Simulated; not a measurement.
Results of a calculation; reference values are marked as such.
The lithium ion Li+, 2 electrons, occupied as 1s1.75 2p0.25 (fractional occupations, a model configuration). Code: a radial shooting solver on a logarithmic mesh with Libxc functionals. Model: non-relativistic Kohn-Sham, PBE, spin-polarised, spherical densities, point nucleus; open shells are filled with parallel spins first.

Normalised radial functions P(r) = r R(r), r in bohr:

r         1s up  1s down   2p up
0.04246  0.3585   0.3555  0.0018
0.05228  0.4286   0.4249  0.0027
0.06437  0.5088   0.5045  0.0041
0.07862  0.5955   0.5905  0.0060
0.0968   0.6944   0.6886  0.0088
0.1192   0.7998   0.7932  0.0130
0.1467   0.9074   0.9001  0.0189
0.1792   1.0071   0.9993  0.0269
0.2207   1.0985   1.0904  0.0386
0.2717   1.1667   1.1589  0.0547
0.3345   1.2002   1.1933  0.0765
0.4118   1.1881   1.1830  0.1054
0.503    1.1265   1.1239  0.1412
0.6193   1.0096   1.0102  0.1876
0.7625   0.8470   0.8508  0.2437
0.9388   0.6565   0.6627  0.3085
1.147    0.4700   0.4771  0.3762
1.412    0.2968   0.3032  0.4464
1.738    0.1629   0.1673  0.5061
2.14     0.0752   0.0777  0.5429
2.635    0.0282   0.0292  0.5467
3.218    0.0086   0.0090  0.5084
3.963    0.0019   0.0019  0.4257
4.879    0.0003   0.0003  0.3146
6.007    0.0000   0.0000  0.1985
7.337    0.0000   0.0000  0.1051
9.033    0.0000   0.0000  0.0423
11.12    0.0000   0.0000  0.0126

1s up: eigenvalue -67.946 eV, 0 radial nodes, <r> = 0.560 bohr, 90 % of the charge inside 1.01 bohr. 1s down: eigenvalue -65.687 eV, 0 radial nodes, <r> = 0.565 bohr, 90 % of the charge inside 1.02 bohr. 2p up: eigenvalue -7.090 eV, 0 radial nodes, <r> = 3.09 bohr, 90 % of the charge inside 5.03 bohr.

Run time: the run behind this took 0.08 s of wall time on one thread (processor not recorded).
